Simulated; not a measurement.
Results of a calculation; reference values are marked as such.
Md2+, 99 electrons, occupied as [Rn] 5f10 6d1 7s2 (not the ground configuration).

Level of theory: scalar-relativistic Kohn-Sham, PBEsol, spin-polarised, spherical densities, finite nucleus; open shells are filled with parallel spins first (spin-orbit coupling, left out, can overturn this in heavy ions); Fermi nuclear charge, rms radius 5.89 fm (estimated from 0.836 A^(1/3) + 0.57 fm) (a radial shooting solver on a logarithmic mesh with Libxc functionals).

Energy parts (eV):
total: -968679.68
kinetic: 1190048.95
electron-nucleus: -2496158.53
Hartree: 352429.30
exchange-correlation: -14999.39

Orbitals (lengths in bohr, moments of r in powers of bohr; <r^-3> diverges for s and p1/2; r(max) is where P^2 peaks; r(90%) holds 90 % of the orbital's charge):
orbital  occ.  eigenvalue (eV)      <r^2>  r(90%)    r(max)  <r^-3>
1s up       1        -146200.5  0.0001989  0.0221  0.006779       -
1s down     1        -146200.5  0.0001989  0.0221  0.006779       -
2s up       1        -28398.16   0.002932  0.0778   0.04155       -
2s down     1        -28398.10   0.002932  0.0778   0.04155       -
2p up       3        -22731.17   0.002775  0.0779   0.03660   71420
2p down     3        -22731.12   0.002775  0.0779   0.03660   71420
3s up       1        -7404.240    0.01884   0.189    0.1185       -
3s down     1        -7403.569    0.01884   0.189    0.1185       -
3p up       3        -5863.830    0.02106   0.202    0.1237   17980
3p down     3        -5863.114    0.02106   0.202    0.1237   17980
3d up       5        -4714.437    0.01770   0.190    0.1016    1816
3d down     5        -4713.853    0.01770   0.190    0.1016    1817
4s up       1        -2010.107    0.08523   0.393    0.2627       -
4s down     1        -2009.645    0.08524   0.393    0.2627       -
4p up       3        -1508.810     0.1024   0.433    0.2855    4967
4p down     3        -1508.408     0.1024   0.433    0.2855    4966
4d up       5        -1070.978     0.1106   0.457    0.2879   465.6
4d down     5        -1070.526     0.1106   0.457    0.2879   465.5
4f up       7        -631.1131     0.1040   0.459    0.2456   107.7
4f down     7        -630.4396     0.1040   0.459    0.2457   107.7
5s up       1        -492.1894     0.3451   0.782    0.5331       -
5s down     1        -490.1820     0.3443   0.781    0.5327       -
5p up       3        -330.5148     0.4463   0.895    0.5979    1300
5p down     3        -328.0433     0.4452   0.894    0.5973    1306
5d up       5        -179.2025     0.5947    1.05    0.6648   103.5
5d down     5        -176.4363     0.5937    1.05    0.6639   104.0
5f up       7         -39.9879      1.135    1.52    0.7890   14.14
5f down     3         -37.2444      1.155    1.53    0.7883   14.05
6s up       1         -93.9132      1.576    1.68     1.100       -
6s down     1         -91.4888      1.589    1.69     1.102       -
6p up       3         -53.7418      2.427    2.11     1.322   224.9
6p down     3         -51.7978      2.462    2.13     1.327   220.0
6d up       1         -20.4840      5.331    3.22     1.801   9.724
6d down     0         -19.2518      5.594    3.31     1.824   9.150
7s up       1         -20.8066      8.922    4.02     2.572       -
7s down     1         -20.0045      9.251    4.10     2.610       -

The highest occupied level is 7s down at -20.004 eV. Spin moment in Bohr magnetons: 5. Summed over all electrons, <r^2> = 65.76 bohr^2, which gives a Langevin (diamagnetic) susceptibility term of -52.1 x 10^-6 cm^3/mol. The spin density at the nucleus is -2.57 e/bohr^3 (1s 0.02, 2s -5.17, 3s -24.17, 4s 21.29, 5s -74.93, 6s 48.78, 7s 31.61). The electron density at the nucleus is 1.494e+07 e/bohr^3 (large components only).

The run behind this took 0.38 s (wall time) on one thread (processor not recorded).
